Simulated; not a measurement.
Question: Charge is removed step by step from the 6p down level of the francium ion Fr3+, starting from [Hg] 6p(up 3, down 1). Code: a radial shooting solver on a logarithmic mesh with Libxc functionals. Model: scalar-relativistic Kohn-Sham, BLYP, spin-polarised, spherical densities, finite nucleus; Fermi nuclear charge, rms radius 5.6951 fm. At the starting occupation the eigenvalue is -35.881 eV. Estimate the energy to remove one whole electron from this level, the eigenvalue at the end, and how far E(n) bends from a straight line.

Answer: Delta-SCF 40.851 eV; final eigenvalue -45.952 eV; the deviation from the straight line is -1.258 eV at 0.5 electron removed, the largest on the grid computed. Slater's transition state (half an electron removed) gives 40.851 eV. Integrating minus the eigenvalue over the occupation (Janak's theorem) gives 40.873 eV. In this scalar-relativistic scheme the density is built from large components alone, so the theorem holds only approximately. The mean slope of the eigenvalue, de/dn, is 10.1 eV per electron. Ionisation energy of Fr3+ in the NIST Atomic Spectra Database: 39 eV (theoretical).

Beside tabulated values, note that scalar-relativistic runs lack spin-orbit coupling.

Timing: 9 timed runs behind this took 0.3 to 0.31 s of wall time each (median 0.31 s), on one thread of Arm Neoverse V2. The hosts were shared, so the times are rough.
